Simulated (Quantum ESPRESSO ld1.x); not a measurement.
Input file for ld1.x (Quantum ESPRESSO 7.5):

```
 &input
    zed=84.0,
    iswitch=1,
    rel=2,
    dft='SLA-NOC-B88-NOGC',
    config='[Xe] 4f14 5d8 6s2 6p2 5f2 7s0 6d0 7p0 6f0',
    rel_dist='average',
    verbosity='high',
    lsmall=.true.,
    prefix='ld1',
    max_out_wfc=37,
    file_charge='ld1.rho',
 /
```

Command: `OMP_NUM_THREADS=1 ld1.x < ld1.in > ld1.out`

It prints (banner and zero overlaps left out):

```
     Program LD1 v.7.5 starts

     --------------------------- All-electron run ----------------------------

     dirac relativistic calculation

     atomic number is 84.00
     dft =SLA-NOC-B88-NOGC   lsd =0 sic =0 latt =0  beta=0.20 tr2=1.0E-14
     Exchange-correlation= SLA-NOC-B88-NOGC
                           (   1   0   1   0   0   0   0)
     mesh =2131 r(mesh) = 100.40211 a.u. xmin = -8.00 dx = 0.00800
     1 Ry =  13.60569312 eV, c = 137.03599908

     n l j   nl                  e(Ry)          e(Ha)          e(eV)
     Spin orbit split results
     1 0 0.5 1S 1( 2.00)   -6847.002083422   -3423.501041711 -93158.2091595
     2 0 0.5 2S 1( 2.00)   -1236.725854335    -618.362927168 -16826.5124514
     2 1 0.5 2P 1( 2.00)   -1188.718867168    -594.359433584 -16173.3441162
     2 1 1.5 2P 1( 4.00)   -1008.079271606    -504.039635803 -13715.6172131
     3 0 0.5 3S 1( 2.00)    -302.009812948    -151.004906474  -4109.0528351
     3 1 0.5 3P 1( 2.00)    -280.334940019    -140.167470010  -3814.1511656
     3 1 1.5 3P 1( 4.00)    -239.745957508    -119.872978754  -3261.9099253
     4 0 0.5 4S 1( 2.00)     -72.142539170     -36.071269585   -981.5492491
     4 1 0.5 4P 1( 2.00)     -62.681625210     -31.340812605   -852.8269571
     4 1 1.5 4P 1( 4.00)     -52.606418759     -26.303209380   -715.7467899
     3 2 1.5 3D 1( 4.00)    -204.427080556    -102.213540278  -2781.3721241
     3 2 2.5 3D 1( 6.00)    -195.857754220     -97.928877110  -2664.7804997
     5 0 0.5 5S 1( 2.00)     -15.000403759      -7.500201879   -204.0908903
     5 1 0.5 5P 1( 2.00)     -11.643637625      -5.821818813   -158.4197604
     5 1 1.5 5P 1( 4.00)      -9.594781248      -4.797390624   -130.5436492
     4 2 1.5 4D 1( 4.00)     -37.268460958     -18.634230479   -507.0632430
     4 2 2.5 4D 1( 6.00)     -35.388684140     -17.694342070   -481.4875764
     4 3 2.5 4F 1( 6.00)     -15.432713990      -7.716356995   -209.9727706
     4 3 3.5 4F 1( 8.00)     -14.992298620      -7.496149310   -203.9806142
     5 2 1.5 5D 1( 3.20)      -4.794812781      -2.397406390    -65.2367513
     5 2 2.5 5D 1( 4.80)      -4.518425522      -2.259212761    -61.4763111
     6 0 0.5 6S 1( 2.00)      -2.955496845      -1.477748422    -40.2115831
     6 1 0.5 6P 1( 0.67)      -2.099996672      -1.049998336    -28.5719103
     6 1 1.5 6P 1( 1.33)      -1.800675008      -0.900337504    -24.4994316
     5 3 2.5 5F 1( 0.86)      -0.560928849      -0.280464424     -7.6318258
     5 3 3.5 5F 1( 1.14)      -0.553180990      -0.276590495     -7.5264108
     7 0 0.5 7S 1( 0.00)      -0.893540956      -0.446770478    -12.1572440
     6 2 1.5 6D 1( 0.00)      -0.857063772      -0.428531886    -11.6609467
     6 2 2.5 6D 1( 0.00)      -0.832384799      -0.416192399    -11.3251721
     7 1 0.5 7P 1( 0.00)      -0.683885555      -0.341942778     -9.3047370
     7 1 1.5 7P 1( 0.00)      -0.626166486      -0.313083243     -8.5194290
     6 3 2.5 6F 1( 0.00)      -0.291539824      -0.145769912     -3.9666014
     6 3 3.5 6F 1( 0.00)      -0.289376402      -0.144688201     -3.9371665
     Averaged results
     1 0     1S 1( 2.00)   -6847.002083422   -3423.501041711 -93158.2091595
     2 0     2S 1( 2.00)   -1236.725854335    -618.362927168 -16826.5124514
     2 1     2P 1( 6.00)   -1068.292470126    -534.146235063 -14534.8595141
     3 0     3S 1( 2.00)    -302.009812948    -151.004906474  -4109.0528351
     3 1     3P 1( 6.00)    -253.275618345    -126.637809172  -3445.9903387
     4 0     4S 1( 2.00)     -72.142539170     -36.071269585   -981.5492491
     4 1     4P 1( 6.00)     -55.964820909     -27.982410455   -761.4401790
     3 2     3D 1(10.00)    -199.285484754     -99.642742377  -2711.4171494
     5 0     5S 1( 2.00)     -15.000403759      -7.500201879   -204.0908903
     5 1     5P 1( 6.00)     -10.277733373      -5.138866687   -139.8356863
     4 2     4D 1(10.00)     -36.140594867     -18.070297433   -491.7178430
     4 3     4F 1(14.00)     -15.181048064      -7.590524032   -206.5486813
     5 2     5D 1( 8.00)      -4.628980426      -2.314490213    -62.9804871
     6 0     6S 1( 2.00)      -2.955496845      -1.477748422    -40.2115831
     6 1     6P 1( 2.00)      -1.900448896      -0.950224448    -25.8569245
     5 3     5F 1( 2.00)      -0.556501501      -0.278250751     -7.5715886
     7 0     7S 1( 0.00)      -0.893540956      -0.446770478    -12.1572440
     6 2     6D 1( 0.00)      -0.842256388      -0.421128194    -11.4594819
     7 1     7P 1( 0.00)      -0.645406175      -0.322703088     -8.7811984
     6 3     6F 1( 0.00)      -0.290303583      -0.145151791     -3.9497815

     final scf error:  9.0E-15 reached in  35 iterations

     Etot =  -44479.310158 Ry,  -22239.655079 Ha, -605171.844327 eV

     Ekin =   52297.260176 Ry,   26148.630088 Ha,  711540.473123 eV
     Encl = -112812.273776 Ry,  -56406.136888 Ha,-1534889.177510 eV
     Eh   =   16840.213110 Ry,    8420.106555 Ha,  229122.771695 eV
     Exc  =    -804.509666 Ry,    -402.254833 Ha,  -10945.911635 eV

     normalization and overlap integrals

     s(1S/1S) =  1.000000  <r> =   0.0155  <r2> =    0.0003  r(max) =   0.0094
     LC norm =  0.89654348 + SC norm =  0.10345652 =  1.00000000
     s(2S/2S) =  1.000000  <r> =   0.0646  <r2> =    0.0050  r(max) =   0.0553
     LC norm =  0.97604213 + SC norm =  0.02395787 =  1.00000000
     s(2P/2P) =  1.000000  <r> =   0.0529  <r2> =    0.0035  r(max) =   0.0408
     LC norm =  0.97595029 + SC norm =  0.02404971 =  1.00000000
     s(2P/2P) =  1.000000  <r> =   0.0621  <r2> =    0.0047  r(max) =   0.0483
     LC norm =  0.97900285 + SC norm =  0.02099715 =  1.00000000
     s(3S/3S) =  1.000000  <r> =   0.1681  <r2> =    0.0325  r(max) =   0.1565
     LC norm =  0.99190486 + SC norm =  0.00809514 =  1.00000000
     s(3P/3P) =  1.000000  <r> =   0.1587  <r2> =    0.0294  r(max) =   0.1456
     LC norm =  0.99195893 + SC norm =  0.00804107 =  1.00000000
     s(3P/3P) =  1.000000  <r> =   0.1754  <r2> =    0.0357  r(max) =   0.1616
     LC norm =  0.99284927 + SC norm =  0.00715073 =  1.00000000
     s(4S/4S) =  1.000000  <r> =   0.3698  <r2> =    0.1545  r(max) =   0.3511
     LC norm =  0.99717987 + SC norm =  0.00282013 =  1.00000000
     s(4P/4P) =  1.000000  <r> =   0.3703  <r2> =    0.1562  r(max) =   0.3483
     LC norm =  0.99727808 + SC norm =  0.00272192 =  1.00000000
     s(4P/4P) =  1.000000  <r> =   0.4052  <r2> =    0.1866  r(max) =   0.3803
     LC norm =  0.99762182 + SC norm =  0.00237818 =  1.00000000
     s(3D/3D) =  1.000000  <r> =   0.1521  <r2> =    0.0271  r(max) =   0.1251
     LC norm =  0.99295925 + SC norm =  0.00704075 =  1.00000000
     s(3D/3D) =  1.000000  <r> =   0.1571  <r2> =    0.0288  r(max) =   0.1291
     LC norm =  0.99319377 + SC norm =  0.00680623 =  1.00000000
     s(5S/5S) =  1.000000  <r> =   0.8051  <r2> =    0.7253  r(max) =   0.7506
     LC norm =  0.99919805 + SC norm =  0.00080195 =  1.00000000
     s(5P/5P) =  1.000000  <r> =   0.8518  <r2> =    0.8159  r(max) =   0.7813
     LC norm =  0.99928405 + SC norm =  0.00071595 =  1.00000000
     s(5P/5P) =  1.000000  <r> =   0.9351  <r2> =    0.9832  r(max) =   0.8600
     LC norm =  0.99939090 + SC norm =  0.00060910 =  1.00000000
     s(4D/4D) =  1.000000  <r> =   0.4078  <r2> =    0.1920  r(max) =   0.3683
     LC norm =  0.99782477 + SC norm =  0.00217523 =  1.00000000
     s(4D/4D) =  1.000000  <r> =   0.4188  <r2> =    0.2023  r(max) =   0.3803
     LC norm =  0.99791199 + SC norm =  0.00208801 =  1.00000000
     s(4F/4F) =  1.000000  <r> =   0.4255  <r2> =    0.2154  r(max) =   0.3319
     LC norm =  0.99826596 + SC norm =  0.00173404 =  1.00000000
     s(4F/4F) =  1.000000  <r> =   0.4314  <r2> =    0.2213  r(max) =   0.3373
     LC norm =  0.99830140 + SC norm =  0.00169860 =  1.00000000
     s(5D/5D) =  1.000000  <r> =   1.1096  <r2> =    1.4065  r(max) =   0.9697
     LC norm =  0.99956635 + SC norm =  0.00043365 =  1.00000000
     s(5D/5D) =  1.000000  <r> =   1.1431  <r2> =    1.4930  r(max) =   0.9932
     LC norm =  0.99958918 + SC norm =  0.00041082 =  1.00000000
     s(6S/6S) =  1.000000  <r> =   1.8662  <r2> =    3.8909  r(max) =   1.6975
     LC norm =  0.99982826 + SC norm =  0.00017174 =  1.00000000
     s(6P/6P) =  1.000000  <r> =   2.1308  <r2> =    5.0976  r(max) =   1.8987
     LC norm =  0.99986888 + SC norm =  0.00013112 =  1.00000000
     s(6P/6P) =  1.000000  <r> =   2.3561  <r2> =    6.2287  r(max) =   2.0900
     LC norm =  0.99989186 + SC norm =  0.00010814 =  1.00000000
     s(5F/5F) =  1.000000  <r> =   3.0839  <r2> =   11.9377  r(max) =   2.0900
     LC norm =  0.99993438 + SC norm =  0.00006562 =  1.00000000
     s(5F/5F) =  1.000000  <r> =   3.1508  <r2> =   12.4316  r(max) =   2.1580
     LC norm =  0.99993760 + SC norm =  0.00006240 =  1.00000000
     s(7S/7S) =  1.000000  <r> =   4.2597  <r2> =   20.1724  r(max) =   3.9637
     LC norm =  0.99996166 + SC norm =  0.00003834 =  1.00000000
     s(6D/6D) =  1.000000  <r> =   3.4410  <r2> =   13.4301  r(max) =   2.9482
     LC norm =  0.99994911 + SC norm =  0.00005089 =  1.00000000
     s(6D/6D) =  1.000000  <r> =   3.5351  <r2> =   14.1641  r(max) =   3.0440
     LC norm =  0.99995148 + SC norm =  0.00004852 =  1.00000000
     s(7P/7P) =  1.000000  <r> =   5.0042  <r2> =   27.8822  r(max) =   4.6515
     LC norm =  0.99997115 + SC norm =  0.00002885 =  1.00000000
     s(7P/7P) =  1.000000  <r> =   5.4061  <r2> =   32.5188  r(max) =   5.0389
     LC norm =  0.99997452 + SC norm =  0.00002548 =  1.00000000
     s(6F/6F) =  1.000000  <r> =   8.2086  <r2> =   77.8947  r(max) =   7.9501
     LC norm =  0.99998124 + SC norm =  0.00001876 =  1.00000000
     s(6F/6F) =  1.000000  <r> =   8.2717  <r2> =   79.1527  r(max) =   8.0783
     LC norm =  0.99998155 + SC norm =  0.00001845 =  1.00000000

     LC charge = 81.40785428 + SC charge =  0.59214572 = 82.00000000

     ------------------------ End of All-electron run ------------------------
```

Run on one thread of a shared host, so times are rough (Intel(R) Xeon(R) Processor @ 2.60GHz): 0.82 s of CPU time, 1.5 s wall, 35 iterations on 2131 mesh points.
